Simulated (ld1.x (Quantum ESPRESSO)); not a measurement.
## What the settings do to the TM potential of uranium (U)

Base potential:

ld1.x (Quantum ESPRESSO) 7.5 input, shortened:

```
&input
   title='U', zed=92., rel=1, dft='PBE', iswitch=3,
   config='[Rn] 5f3 6d1 7s1.75 7p0.25'
 /
 &inputp
   pseudotype=2, tm=.true., lloc=-1, rcloc=2.25,
   nlcc=.true.
 /
4
6S  1  0   2.00   0.00  2.25  2.25  0.0
6P  2  1   6.00   0.00  2.45  2.45  0.0
6D  3  2   1.00   0.00  3.15  3.15  0.0
5F  4  3   3.00   0.00  1.45  1.45  0.0
 &test
   configts(1)='5f3 6s2 6p6 6d1 7s1.75 7p0.25'
 /
```

Occupied shells without a wave of their own: 7p, 7s. They enter only through the test configuration that unscreens the potential, and ld1.x also counts them in the model core charge.

Cutoffs, loose and tight: the cutoffs (Ry, on a coarse ladder) from which the occupation-weighted sum of valence levels, in a spherical-Bessel basis at the reference potential, stays within 10 and 1 mRy of its value at 400 Ry. They do not see the model core or the augmentation charge, which bear on the density cutoff. Test errors are all-electron minus pseudo excitation energies from the reference, over the configurations 5f3 6s2 6p6 6d1 7s2 7p0; 5f3 6s2 6p6 6d1 7s1 7p0; 5f3 6s2 6p6 6d1 7s0 7p0; 5f2 6s2 6p6 6d2 7s2 7p0; 5f3 6s2 6p6 6d1 7s0 7p1; 5f3 6s2 6p5 6d1 7s2 7p0; 5f2 6s2 6p6 6d2 7s1 7p0. A dash means not determined; rows that change the core or the reference have their own tests.

With those shells counted twice in exchange and correlation these files are broken, and their errors move erratically; no question is asked of them.

```csv
change,outcome,"cutoff, loose","cutoff, tight",bound ghosts,largest test error (meV)
base,"generated, misses its reference levels by 0.23 eV",100 Ry,120 Ry,none,-1146
wave 6s (bound): rc 2.25 bohr becomes 6s (bound): rc 1.56 bohr,generated,100 Ry,120 Ry,none,-216
wave 6s (bound): rc 2.25 bohr becomes 6s (bound): rc 1.80 bohr,generated,100 Ry,120 Ry,none,-274
wave 6s (bound): rc 2.25 bohr becomes 6s (bound): rc 2.04 bohr,generated,100 Ry,120 Ry,none,-545
wave 6s (bound): rc 2.25 bohr becomes 6s (bound): rc 2.28 bohr,"generated, misses its reference levels by 0.31 eV",100 Ry,120 Ry,none,-1392
wave 6s (bound): rc 2.25 bohr becomes 6s (bound): rc 2.54 bohr,"generated, misses its reference levels by 0.83 eV",100 Ry,120 Ry,none,-3001
wave 6s (bound): rc 2.25 bohr becomes 6s (bound): rc 2.88 bohr,failed: run_pseudo: Errors in PS-KS equation,–,–,–,–
wave 6s (bound): rc 2.25 bohr becomes 6s (bound): rc 3.14 bohr,failed: run_pseudo: Errors in PS-KS equation,–,–,–,–
wave 6s (bound): rc 2.25 bohr becomes 6s (bound): rc 3.30 bohr,failed: run_pseudo: Errors in PS-KS equation,–,–,–,–
```

Reading the sweep of the s radius (base included, trends over the rows without a ghost): The loose cutoff stays near 100 Ry. The median size of the test errors (rows with all tests solved) rises from 66.3 meV at 1.56 to 926.3 meV at 2.54 bohr, with one reversal. More of the atom is replaced by a form fitted at one configuration, so other configurations suffer as the radius grows. The generation fails at 2.88, 3.14, 3.3 bohr.

Cost: 9 timed runs behind this (3 unconverged or failed) lasted 0.73 to 4.2 s of wall time each (median 2.8 s), on one thread (processor not recorded).
